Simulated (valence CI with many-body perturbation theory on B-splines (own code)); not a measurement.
**Mt LXX: input, log and results**

Calculated by valence CI with perturbative core correlation (CI+MBPT): four valence electrons over a frozen Dirac-Fock core [Kr], a basis of 9 s, 9 p, 10 d, 8 f, 5 g, 3 h, 1 i functions for each j, with the one-electron correlation potential Σ1 (screened to all orders), the two-electron term Σ2, the three-electron term Σ3, Breit, model QED; selected single and double excitations, second order for the rest (own B-spline code, finite nucleus).

Command, and the settings that its task file holds:

```sh
python run_cv.py task.json out
```

```
atom Mt  Z=109  mass_number=277  rms_radius_fm=6.0196
core [Kr]
valence 4d4
avg = 1
basis = L
breit = 1
cap = 40000
capref = 1200
cscale = 1
de = 0.0
dress = 0
eps = 2e-08
h = 0.27
hh = 1
l2 = 3
lcore = 6
maxit = 60
n2 = 5
natural = 1
nlev = 60
nno = [6, 6, 7, 6, 4, 3, 1]
nroot = 26
nsp = [3, 3, 3, 2, 1, 0, 0]
pt2 = 1
qed = 1
rpa = 1
s1 = 1
s2 = 1
s3 = 1
screen = 1
tol = 2e-05
```

It took 73 s on 1 thread of Arm Neoverse V1, on a shared host.

Log. The first blocks belong to the next ion, which gives the ionisation energy. Fields: 2J, parity (1 odd), roots, reference size, generating configurations, candidates as configurations/state functions, variational space P, stored matrix elements, Davidson steps; e2 is the range of second-order energies in hartree. The first line gives the box (bohr), its intervals, the orbitals and the steps of their self-consistent field. Window is the range of levels sought, series limit the energy at which the first omitted orbital would enter, core excitation an estimate of the first excitation out of the core, left out the lowest levels not solved, and shifts from estimates the range by which levels moved from their first estimate, all in cm⁻¹.

```
rmax 2.1 intervals 55 orbitals 81 references ['4d4', '4d3 4f', '4d2 4f2', '4d 4f3', '4d3 5s'] scf 3 t 1.2
2J=3 par=0 roots 2 ref 43 generators 2 cand 3048/7519 P 1218/3065 nnz 2.8e+06 it 5
2J=3 par=0 roots 2 ref 43 generators 5 cand 4787/12340 P 1729/4447 nnz 5.2e+06 it 4
   second order: generators 9 cand 5621/14022 e2 -0.00002 -0.00001
reference levels 697, estimated 19, window 1952098 1/cm; series limit 25665041, core excitation 2440123
2J=0 par=0 roots 2 ref 26 generators 4 cand 6195/12109 P 1981/3725 nnz 2.6e+06 it 4
2J=0 par=0 roots 2 ref 26 generators 8 cand 13033/32945 P 2837/5541 nnz 5.1e+06 it 4
   second order: generators 8 cand 12177/31129 e2 -0.00004 -0.00001
2J=2 par=0 roots 2 ref 44 generators 3 cand 4219/19664 P 1595/7999 nnz 1.7e+07 it 4
2J=2 par=0 roots 2 ref 44 generators 7 cand 13951/94823 P 2711/13994 nnz 4.4e+07 it 5
   second order: generators 8 cand 12835/88828 e2 -0.00007 -0.00004
2J=8 par=0 roots 2 ref 85 generators 3 cand 4515/35034 P 1079/7998 nnz 1.6e+07 it 4
2J=8 par=0 roots 2 ref 85 generators 8 cand 13094/166697 P 2716/21518 nnz 1e+08 it 5
   second order: generators 10 cand 13017/169408 e2 -0.00009 -0.00006
2J=4 par=0 roots 2 ref 78 generators 2 cand 4544/30358 P 1202/7999 nnz 1.6e+07 it 4
2J=4 par=0 roots 2 ref 78 generators 9 cand 14579/146818 P 2616/18424 nnz 7.2e+07 it 5
   second order: generators 10 cand 13165/136393 e2 -0.00009 -0.00007
2J=6 par=0 roots 2 ref 77 generators 3 cand 4567/35089 P 1055/7996 nnz 1.7e+07 it 4
2J=6 par=0 roots 2 ref 77 generators 6 cand 13151/160848 P 2590/21080 nnz 1e+08 it 5
   second order: generators 9 cand 13157/162643 e2 -0.00010 -0.00007
left out: unestimated 3305224, estimated 2226681, shifts from estimates 0 to 62
operators 3.5
```

The Davidson iterations converged.

No measured spectrum was set against this ion. As an estimate, large intervals hold to a few tenths of a per cent, small ones and those within an open d or f shell to about a per cent. The list stops below the first excitations out of the core. Only levels of the ground parity were solved; by the run's estimate the other parity begins above the list, which can be wrong where configurations are misplaced.

```yaml
Valence_energy: -780.4519 hartree
Ionisation_energy: "5162.9 eV (NIST: 5160 ± 50 eV (theoretical))"
Reference_configurations_for_the_orbitals: 4d4, 4d3 4f, 4d2 4f2, 4d 4f3, 4d3 5s
Radial_orbitals: 81
Box_radius: 2.133 bohr
Largest_variational_space: 21518
Lowest_levels: (4d3/2^4) J=0 0.00, (4d3/2^3 4d5/2) J=1 132.09, (4d3/2^3 4d5/2) J=4 140.48, (4d3/2^3 4d5/2) J=2 143.27, (4d3/2^3 4d5/2) J=3 145.11 eV
```

Levels are named by their leading jj configuration (3d3/2^4 stands for four electrons in 3d with j = 3/2), which in mixed levels can hold well under half, so a name can repeat and another be missing.
